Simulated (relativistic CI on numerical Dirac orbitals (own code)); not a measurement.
## Pa LX: q coefficients and field-shift factors

Calculated at this level of theory: Dirac-Coulomb-Breit CI, KLI orbitals optimised for each configuration, derivatives by finite differences, unscaled Slater integrals, QED left out (own radial code, finite nucleus).

Configuration list (outside the closed core [Ar] 3d10): 4s2 4p2, 4s 4p3, 4s2 4p 4d, 4p4, 4s2 4d2, 4s2 4p 4f, 4s 4p2 4d, 4s2 4f2. Levels of other configurations are missing.

With x = (α/α₀)² − 1 an excitation energy changes as ω = ω₀ + qx; K = 2q/ω₀ is the relative enhancement. Terms are leading LS components, so labels can repeat. The field-shift factor is F = δν/δ⟨r²⟩ for the transition from the lowest level.

Lowest level 4s2 4p2 3P_0.

```
          Level  ω₀ (cm⁻¹)   q (cm⁻¹)  F (GHz/fm²)
   4s2 4p2 3P_1    2315594  3.262e+06        -1470
   4s2 4p2 1D_2    2362384  3.259e+06        -1470
   4s 4p3 3P°_2    3510333  3.584e+06       -12900
   4s 4p3 3D°_1    3680166   3.57e+06       -12400
4s2 4p 4d 3F°_2    4068125  3.366e+06        -1420
4s2 4p 4d 3D°_1    4294376  3.397e+06        -2110
4s2 4p 4d 3P°_2    4666805  3.897e+06        -1590
4s2 4p 4d 3F°_3    4675532  3.903e+06        -1410
   4s2 4p2 3P_2    4714265  6.526e+06        -3020
   4s2 4p2 1S_0    4815787  6.529e+06        -3010
 4s 4p2 4d 3D_1    5255141  3.707e+06       -13000
 4s 4p2 4d 3D_2    5300085  3.716e+06       -13000
   4s 4p3 3D°_2    5777432  6.804e+06       -14300
```

At this charge energies of transitions that change n are usually good to better than 1 %, and those within a shell (Δn = 0) to a few per cent.

(1) Which transition from the lowest level has the largest |K|?

Results:

(1) 4s2 4p2 3P_1 at 2315594 cm⁻¹, K = 2.82.
